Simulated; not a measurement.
`CC(C)(C(=O)c1ccccc1)S(C)(=O)=O` with charge -1, relaxed as a doublet with UKS PBE0-D4/def2-SVP, starting from the PBE0-D4/def2-SVP geometry of the neutral singlet. Force threshold 0.03 eV/Å.

The highest occupied level of the relaxed charge -1 doublet lies above zero (up to 0.60 eV). By energy differences its removal costs 0.69 eV (each at its own geometry, to the charge 0 singlet, at PBE0-D4/def2-SVP); self-interaction error and the lack of diffuse functions both raise the level. The relaxation made no stability test and no search for a lower SCF solution.

Start:

```tsv
atom	x (Å)	y (Å)	z (Å)
C1	1.437	0.939	-2.087
C2	1.057	0.292	-0.759
C3	1.431	-1.188	-0.757
C4	-0.418	0.608	-0.433
O5	-0.871	1.677	-0.787
C6	-1.311	-0.395	0.217
C7	-0.946	-1.157	1.334
C8	-1.866	-2.032	1.905
C9	-3.142	-2.168	1.359
C10	-3.514	-1.401	0.255
C11	-2.608	-0.505	-0.302
S12	2.099	1.044	0.567
C13	1.836	2.803	0.480
O14	1.568	0.585	1.854
O15	3.495	0.778	0.221
H16	1.073	1.972	-2.150
H17	2.528	0.911	-2.215
H18	0.976	0.372	-2.910
H19	2.467	-1.303	-1.102
H20	1.348	-1.648	0.234
H21	0.765	-1.732	-1.442
H22	0.036	-1.012	1.788
H23	-1.584	-2.608	2.789
H24	-3.855	-2.867	1.804
H25	-4.517	-1.496	-0.167
H26	-2.891	0.121	-1.151
H27	2.364	3.194	1.360
H28	2.282	3.195	-0.441
H29	0.763	3.022	0.535
```

```json
{"step": "1", "energy (eV)": "-28571.0086", "largest force component (eV/Å)": "3.711", "SCF passes": "25"}
{"step": "2", "energy (eV)": "-28571.3110", "largest force component (eV/Å)": "1.171", "SCF passes": "29"}
{"step": "3", "energy (eV)": "-28571.3749", "largest force component (eV/Å)": "0.433", "SCF passes": "26"}
{"step": "4", "energy (eV)": "-28571.3963", "largest force component (eV/Å)": "0.354", "SCF passes": "25"}
{"step": "5", "energy (eV)": "-28571.4115", "largest force component (eV/Å)": "0.225", "SCF passes": "26"}
{"step": "6", "energy (eV)": "-28571.4183", "largest force component (eV/Å)": "0.095", "SCF passes": "25"}
{"step": "7", "energy (eV)": "-28571.4213", "largest force component (eV/Å)": "0.068", "SCF passes": "26"}
{"step": "8", "energy (eV)": "-28571.4223", "largest force component (eV/Å)": "0.041", "SCF passes": "25"}
{"step": "9", "energy (eV)": "-28571.4228", "largest force component (eV/Å)": "0.024", "SCF passes": "26"}
```

Force components are those of the run's own axes.

End:

Cartesian coordinates in Å:
```
C 1.608 0.835 -2.117
C 1.140 0.203 -0.808
C 1.632 -1.241 -0.746
C -0.361 0.474 -0.617
O -0.815 1.513 -1.194
C -1.242 -0.399 0.125
C -0.882 -1.333 1.140
C -1.836 -2.118 1.771
C -3.198 -2.012 1.456
C -3.581 -1.051 0.506
C -2.641 -0.260 -0.128
S 2.077 1.065 0.547
C 1.427 2.733 0.541
O 1.713 0.456 1.837
O 3.514 1.147 0.217
H 1.156 1.827 -2.235
H 2.706 0.885 -2.156
H 1.245 0.214 -2.951
H 2.697 -1.286 -1.025
H 1.522 -1.693 0.245
H 1.048 -1.842 -1.459
H 0.146 -1.367 1.497
H -1.513 -2.811 2.556
H -3.942 -2.635 1.960
H -4.642 -0.924 0.261
H -2.931 0.498 -0.858
H 1.707 3.147 1.519
H 1.907 3.287 -0.274
H 0.340 2.690 0.388
```

By distances, no bond broke or formed. The bond that changes most is C4–O5, from 1.21 to 1.27 Å (atoms count from 1).

No frequencies were taken in this run, so the end may be a saddle point.

Run time 5.9 min (4 threads of AMD EPYC 7R43 on a shared host), peak host memory 1.7 GiB.
